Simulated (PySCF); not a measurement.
# Steps of a relaxation of [Nd(Cp)H2]−

[Nd(Cp)H2]− (singlet in the valence; each metal's 4f electrons, 4 of them, lie in its core potential, out of spins and levels). PySCF 2.14.0, RKS PBE0, Nd lcecp-0-SVP with ECP50, C def2-SVP, H def2-SVP; non-relativistic Hamiltonian with scalar-relativistic core potentials where named; density fitting; no spin-orbit coupling. Origin of the start: template. Columns: position (Å) and force (eV/Å). Energies are counted from the last step; some of the 11 steps are shown. Forces carry noise of the integration grid, about 0.01 to 0.03 eV/Å.

Run from Python with OMP_NUM_THREADS=4. Where DIIS fails, smearing, a level shift and second-order steps follow.
It took 2.4 min on 4 threads of Intel(R) Xeon(R) Processor @ 2.50GHz (Skylake/Cascade Lake), on a shared host, from the converged density of the start.

```xyz
13
step 0  E = 0.306 eV
Nd    0.0000    0.0000   -0.7724     0.00    0.00   -2.37
C     1.1688    0.3132    1.7554    -0.36   -0.14    0.50
C     0.0633    1.2083    1.7554    -0.01   -0.46    0.40
C    -1.1296    0.4336    1.7554     0.33   -0.19    0.50
C    -0.7615   -0.9403    1.7554     0.22    0.38    0.45
C     0.6590   -1.0148    1.7554    -0.19    0.41    0.44
H     2.2216    0.5953    1.8054     0.02   -0.01   -0.12
H     0.1204    2.2968    1.8054     0.00    0.04   -0.07
H    -2.1472    0.8242    1.8054    -0.02   -0.01   -0.12
H    -1.4474   -1.7874    1.8054    -0.04   -0.01   -0.09
H     1.2527   -1.9289    1.8054     0.03   -0.02   -0.09
H     1.8065    0.0000   -2.3865     0.10    0.00    0.28
H    -1.8065    0.0000   -2.3865    -0.10    0.00    0.28
```

```xyz
13
step 3  E = 0.016 eV
Nd   -0.0006    0.0094   -0.9220     0.00   -0.01   -0.34
C     1.1628    0.3108    1.7800     0.06    0.03   -0.04
C     0.0631    1.1988    1.7783     0.01    0.14   -0.02
C    -1.1239    0.4305    1.7812    -0.06    0.04   -0.04
C    -0.7575   -0.9316    1.7769    -0.05   -0.10   -0.03
C     0.6553   -1.0055    1.7756     0.05   -0.12   -0.02
H     2.2163    0.5890    1.7396     0.05    0.02    0.08
H     0.1209    2.2893    1.7694     0.00    0.03    0.06
H    -2.1429    0.8168    1.7436    -0.05    0.03    0.08
H    -1.4479   -1.7763    1.7518    -0.02   -0.04    0.07
H     1.2532   -1.9184    1.7530     0.02   -0.04    0.07
H     1.9935   -0.0052   -2.2332    -0.03    0.00    0.07
H    -1.9924   -0.0076   -2.2357     0.03    0.00    0.07
```

```xyz
13
step 7  E = 0.000 eV
Nd   -0.0004    0.0059   -0.9742     0.00    0.00   -0.02
C     1.1639    0.3109    1.7606     0.00    0.00    0.01
C     0.0632    1.2013    1.7587     0.00    0.00    0.01
C    -1.1251    0.4308    1.7617     0.00    0.00    0.01
C    -0.7586   -0.9343    1.7598     0.00    0.00    0.01
C     0.6564   -1.0085    1.7587     0.00    0.00    0.01
H     2.2190    0.5907    1.7622     0.00    0.00    0.00
H     0.1210    2.2923    1.7856     0.00    0.00    0.00
H    -2.1455    0.8189    1.7661     0.00    0.00    0.00
H    -1.4491   -1.7806    1.7752     0.00    0.00    0.00
H     1.2542   -1.9227    1.7757     0.00    0.00    0.00
H     2.0174   -0.0014   -2.2142     0.00    0.00   -0.01
H    -2.0162   -0.0034   -2.2173     0.00    0.00   -0.01
```

Question: Where does the relaxation end?

Answer: It converges at step 10 in C1:
```xyz
13
step 10  E = 0
Nd   -0.0002    0.0013   -0.9761
C     1.1638    0.3105    1.7634
C     0.0630    1.2006    1.7599
C    -1.1251    0.4302    1.7644
C    -0.7585   -0.9349    1.7644
C     0.6564   -1.0089    1.7633
H     2.2189    0.5905    1.7648
H     0.1207    2.2917    1.7848
H    -2.1455    0.8184    1.7685
H    -1.4488   -1.7813    1.7814
H     1.2542   -1.9231    1.7819
H     2.0062    0.0028   -2.2296
H    -2.0050    0.0022   -2.2326
```

Question: How did the contacts change?

Answer: 
```tsv
contact	start (Å)	end (Å)
Nd1–C3 (Cp)	2.802	2.988
Nd1–H12 (H)	2.423	2.366
Nd1–H13 (H)	2.423	2.366
```


No frequency check is given that shows the relaxed geometry to be a minimum. An lcecp potential fixes the number of 4f electrons, so in runs with it no electron can move into or out of that shell; real Nd(II) is rare or takes another configuration.
